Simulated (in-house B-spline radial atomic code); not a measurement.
## Response and correlation of Lv LXXXIX (Lv88+)

Closed shell [Ar] 3d10. Computed with a B-spline radial code for spherical atoms: Dirac-Hartree-Fock, relativistic RPA (time-dependent Dirac-Hartree-Fock) for the response and second-order many-body perturbation theory for correlation, no-pair Dirac-Coulomb Hamiltonian, finite nucleus.

The configuration is carried over from the isoelectronic series.

Command:
```bash
python run_mb.py task.json out
```
Settings (nuclear radius in fm, box in bohr, cutoff in hartree):
```
basis_form          2
Z                   116
core_configuration  [Ar] 3d10
rms_radius          6.12259
mass_number         293
speed_of_light      137.036
box_radius          1.241
lmax                7
intervals           53
virtual_cutoff      336400.0
```

Time taken, with all properties: 2.1 s on 1 thread of Intel(R) Xeon(R) 6975P-C, with other jobs on the host.

```tsv
multipole (bohr³, bohr⁵, bohr⁷)	uncoupled	coupled RPA
dipole	0.00023458	0.00023136
quadrupole	3.8947e-06	3.9599e-06
octupole	9.3356e-08	?
```

**Question.** What is the coupled octupole polarisability?

**Answer.** 9.5209e-08 atomic units, +2 % against the uncoupled value.

**Question.** Which subshells carry the dipole polarisability?

**Answer.** 3d5/2 47.9 %, 3d3/2 29.2 %, 3p3/2 19.6 %.

**Question.** What does the dipole shielding factor come to?

**Answer.** The dipole shielding factor is 0.243, against the exact N/Z = 28/116 = 0.241 of the non-relativistic theorem.

Dipole polarisability at imaginary frequency:

```json
{"u (Eh)": "0", "α(iu) (bohr³)": "0.0002314"}
{"u (Eh)": "16.8", "α(iu) (bohr³)": "0.0002304"}
{"u (Eh)": "42", "α(iu) (bohr³)": "0.0002252"}
{"u (Eh)": "84", "α(iu) (bohr³)": "0.0002089"}
{"u (Eh)": "126", "α(iu) (bohr³)": "0.0001868"}
{"u (Eh)": "168", "α(iu) (bohr³)": "0.0001634"}
{"u (Eh)": "252", "α(iu) (bohr³)": "0.0001216"}
{"u (Eh)": "336", "α(iu) (bohr³)": "9.072e-05"}
{"u (Eh)": "420", "α(iu) (bohr³)": "6.907e-05"}
{"u (Eh)": "588", "α(iu) (bohr³)": "4.299e-05"}
{"u (Eh)": "840", "α(iu) (bohr³)": "2.444e-05"}
{"u (Eh)": "1260", "α(iu) (bohr³)": "1.222e-05"}
{"u (Eh)": "1680", "α(iu) (bohr³)": "7.31e-06"}
{"u (Eh)": "2520", "α(iu) (bohr³)": "3.465e-06"}
{"u (Eh)": "4200", "α(iu) (bohr³)": "1.316e-06"}
{"u (Eh)": "8400", "α(iu) (bohr³)": "3.427e-07"}
```

**Question.** What dispersion coefficients follow for two such ions (the dispersion part alone)?

**Answer.** C6 = (3/π)∫α(iu)²du = 1.078e-05 hartree·bohr⁶ and C8 = 9.562e-07 hartree·bohr⁸.

Lowest J = 1 odd-parity excitations:

```json
{"energy (eV)": "4925.4", "oscillator strength": "0.298", "leading channel": "3d3/2 → p1/2", "weight": "1.0"}
{"energy (eV)": "5438.4", "oscillator strength": "0.736", "leading channel": "3p3/2 → s1/2", "weight": "0.982"}
{"energy (eV)": "5601.1", "oscillator strength": "0.136", "leading channel": "3d5/2 → p3/2", "weight": "0.982"}
{"energy (eV)": "6161.5", "oscillator strength": "0.0279", "leading channel": "3d3/2 → p3/2", "weight": "0.999"}
{"energy (eV)": "6389.2", "oscillator strength": "0.0274", "leading channel": "3d5/2 → f5/2", "weight": "0.977"}
{"energy (eV)": "6519.2", "oscillator strength": "4.26", "leading channel": "3d5/2 → f7/2", "weight": "0.966"}
{"energy (eV)": "7004.8", "oscillator strength": "3.89", "leading channel": "3d3/2 → f5/2", "weight": "0.99"}
{"energy (eV)": "7184.5", "oscillator strength": "0.143", "leading channel": "3p3/2 → d3/2", "weight": "0.998"}
```

Second-order correlation energy by the highest angular momentum of the excited pair (hartree): s -0.06538, p -0.3325, d -0.5243, f -0.5722, g -0.1863, h -0.08054, i -0.03627, k -0.01829.

**Question.** What is the second-order correlation energy at the partial-wave limit?

**Answer.** The listed waves sum to -1.8158 hartree; extrapolating the increments as (l + 1/2)⁻⁴ gives -1.8532 hartree, -1.8 eV per electron.
